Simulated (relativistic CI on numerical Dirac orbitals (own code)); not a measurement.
Lv⁴⁹⁺: computed level list

Computed by Dirac-Coulomb-Breit CI, KLI orbitals optimised for each configuration, a model potential for QED, unscaled Slater integrals (own radial code, finite nucleus).

Configuration list (outside the closed core [Kr] 4d10): 4f14 5s2 5p5, 4f14 5s2 5p4 5d, 4f14 5s 5p6, 4f14 5s2 5p4 5f, 4f14 5s 5p5 5d, 4f14 5s2 5p4 5g, 4f14 5s 5p5 5f, 4f14 5s2 5p3 5d 5f, 4f14 5s2 5p4 6s, 4f14 5s 5p5 5g, 4f13 5s2 5p6, 4f14 5s 5p4 5d2. Double excitations out of closed p, d and f shells are left out; levels of such configurations are missing from the list, as are those of other unlisted configurations, and high levels can miss mixing partners.

The lowest level is 4f14 5s2 5p5 2P°_3/2, with 100 % of that term; Hund's rules for 4f14 5s2 5p5 give 2P° with J = 3/2, in agreement.

| No. | Configuration | Term | J | E (10³ cm⁻¹) | % | Lifetime (s) | jj configuration (%) |
| --- | --- | --- | --- | --- | --- | --- | --- |
| 1 | 4f14 5s2 5p5 | 2P° | 3/2 | 0.0 | 100 |  | 5p3/2^3 (100) |
| 2 | 5p4(3P) 5d | 4D | 3/2 | 1414.9 | 33 | 9.67e-11 | 5p3/2^2 5d3/2 (100) |
| 3 | 5p4(3P) 5d | 4D | 5/2 | 1442.1 | 35 | 4.28e-11 | 5p3/2^2 5d3/2 (98) |
| 4 | 5p4(3P) 5d | 4P | 1/2 | 1444.6 | 51 | 8.78e-12 | 5p3/2^2 5d3/2 (99) |
| 5 | 5p4(3P) 5d | 2F | 7/2 | 1453.3 | 37 | 5.11e-03 | 5p3/2^2 5d3/2 (100) |
| 6 | 5p4(1S) 5d | 2D | 3/2 | 1525.6 | 67 | 7.33e-11 | 5p3/2^2 5d3/2 (99) |
| 7 | 5p4(1D) 5d | 2F | 7/2 | 1850.6 | 49 | 1.23e-06 | 5p3/2^2 5d5/2 (100) |
| 8 | 5p4(3P) 5d | 4F | 9/2 | 1858.7 | 67 | 1.37e-06 | 5p3/2^2 5d5/2 (100) |
| 9 | 5p4(3P) 5d | 2P | 1/2 | 1896.3 | 60 | 1.81e-12 | 5p3/2^2 5d5/2 (99) |
| 10 | 5p4(1S) 5d | 2D | 5/2 | 1961.1 | 55 | 9.10e-11 | 5p3/2^2 5d5/2 (100) |
| 11 | 5p4(3P) 5d | 2P | 3/2 | 2010.6 | 44 | 5.27e-13 | 5p3/2^2 5d5/2 (99) |
| 12 | 5p4(3P) 5d | 2D | 5/2 | 2044.1 | 63 | 3.68e-13 | 5p3/2^2 5d5/2 (98) |
| 13 | 4f14 5s2 5p5 | 2P° | 1/2 | 2712.6 | 100 | 1.72e-09 | 5p1/2 5p3/2^4 (100) |
| 14 | 5p4(1D) 5f | 2F° | 5/2 | 3731.5 | 42 | 5.55e-13 | 5p3/2^2 5f5/2 (99) |
| 15 | 4f14 5s 5p6 | 2S | 1/2 | 3733.3 | 92 | 1.50e-13 | 5s (92) |
| 16 | 5p4(1D) 5f | 2D° | 3/2 | 3744.4 | 39 | 5.51e-13 | 5p3/2^2 5f5/2 (98) |
| 17 | 5p4(3P) 5f | 4F° | 7/2 | 3757.6 | 38 | 5.25e-13 | 5p3/2^2 5f5/2 (92) |
| 18 | 5p4(3P) 5f | 4D° | 1/2 | 3766.9 | 67 | 5.52e-13 | 5p3/2^2 5f5/2 (99) |
| 19 | 5p4(3P) 5f | 2G° | 9/2 | 3769.6 | 37 | 4.79e-13 | 5p3/2^2 5f5/2 (99) |
| 20 | 5p4(1S) 5f | 2F° | 5/2 | 3838.7 | 61 | 5.14e-13 | 5p3/2^2 5f5/2 (92) |
| 21 | 5p4(1D) 5f | 2G° | 9/2 | 3864.3 | 50 | 7.10e-13 | 5p3/2^2 5f7/2 (99) |
| 22 | 5p4(3P) 5f | 4G° | 11/2 | 3872.3 | 67 | 6.74e-13 | 5p3/2^2 5f7/2 (100) |
| 23 | 5p4(3P) 5f | 2D° | 3/2 | 3905.6 | 48 | 7.95e-13 | 5p3/2^2 5f7/2 (98) |
| 24 | 5p4(3P) 5f | 2F° | 7/2 | 3936.6 | 59 | 7.76e-13 | 5p3/2^2 5f7/2 (93) |
| 25 | 5p4(3P) 5f | 2D° | 5/2 | 3952.1 | 48 | 7.76e-13 | 5p3/2^2 5f7/2 (92) |
| 26 | 5p4(1S) 5f | 2F° | 7/2 | 3971.7 | 65 | 7.18e-13 | 5p3/2^2 5f7/2 (99) |
| 27 | 5p4(3P) 5d | 4D | 1/2 | 4093.3 | 81 | 5.48e-12 | 5p1/2 5p3/2^3 5d3/2 (98) |
| 28 | 5p4(3P) 5d | 4F | 3/2 | 4131.8 | 35 | 3.34e-11 | 5p1/2 5p3/2^3 5d3/2 (98) |
| 29 | 5p4(3P) 5d | 4F | 5/2 | 4154.7 | 50 | 3.80e-12 | 5p1/2 5p3/2^3 5d3/2 (99) |
| 30 | 5p4(1D) 5d | 2G | 7/2 | 4162.5 | 59 | 2.86e-09 | 5p1/2 5p3/2^3 5d3/2 (99) |
| 31 | 5p4(3P) 5d | 2D | 5/2 | 4272.3 | 43 | 7.89e-14 | 5p1/2 5p3/2^3 5d3/2 (99) |
| 32 | 5p4(1D) 5d | 2P | 1/2 | 4273.6 | 32 | 5.78e-14 | 5p1/2 5p3/2^3 5d3/2 (94) |
| 33 | 5p4(1D) 5d | 2P | 3/2 | 4277.7 | 37 | 8.44e-14 | 5p1/2 5p3/2^3 5d3/2 (98) |
| 34 | 5p4(3P) 5d | 4D | 7/2 | 4545.0 | 46 | 2.16e-09 | 5p1/2 5p3/2^3 5d5/2 (100) |
| 35 | 5p4(3P) 5d | 2P | 3/2 | 4572.1 | 51 | 1.83e-11 | 5p1/2 5p3/2^3 5d5/2 (99) |
| 36 | 5p4(3P) 5d | 2F | 5/2 | 4586.3 | 46 | 1.16e-09 | 5p1/2 5p3/2^3 5d5/2 (99) |
| 37 | 5p4(1D) 5d | 2G | 9/2 | 4586.5 | 67 | 2.38e-09 | 5p1/2 5p3/2^3 5d5/2 (99) |
| 38 | 5p4(1D) 5d | 2D | 5/2 | 4607.2 | 48 | 1.52e-10 | 5p1/2 5p3/2^3 5d5/2 (98) |
| 39 | 5p4(1D) 5d | 2F | 7/2 | 4635.9 | 73 | 2.44e-09 | 5p1/2 5p3/2^3 5d5/2 (99) |
| 40 | 5p4(3P) 6s | 4P | 5/2 | 4712.7 | 67 | 4.97e-13 | 5p3/2^2 6s (98) |
| 41 | 5p4(3P) 6s | 2P | 3/2 | 4739.3 | 55 | 8.05e-14 | 5p3/2^2 6s (99) |
| 42 | 5p4(3P) 5d | 2D | 3/2 | 4768.6 | 64 | 3.32e-13 | 5p1/2 5p3/2^3 5d5/2 (97) |
| 43 | 5p4(1S) 6s | 2S | 1/2 | 4787.0 | 37 | 1.79e-13 | 5p3/2^2 6s (56) |
| 44 | 5p4(1D) 5d | 2P | 1/2 | 4804.9 | 37 | 2.02e-13 | 5p1/2 5p3/2^3 5d5/2 (53) |
| 45 | 5p3(2P°) 5d<3F°> 5f | 4I | 9/2 | 5125.0 | 29 |  | 5p3/2 5d3/2 5f5/2 (99) |

Energies count from the lowest computed level; ° marks odd parity; lifetimes are radiative, by E1, M1, E2, M2, E3 decay to levels of this space only; some are left blank where a channel outside the calculation adds to the decay or the decay crosses a small, uncertain gap. Percentages are summed over parent terms; the parents shown are those of the largest component, closed shells are left out there, and <> holds an intermediate term. Filled j subshells are mostly left out of the jj labels.

The mean weight of the leading LS term, summed over parents, in these 45 levels is 54 %, and that of the leading jj configuration (from the same eigenvectors) 96 %, so jj coupling describes them better and the LS labels are nominal.

At this charge energies of transitions that change n are usually good to better than 1 %, and those within a shell (Δn = 0) to a few per cent.

LS names give the leading component of a level, which can be under half, so a name can repeat, a term be missing and a line seem to break the LS rules.

Timing: the calculation behind this took 0.77 s on one thread of Intel Xeon 6975P-C (Granite Rapids). The host was shared with other jobs.
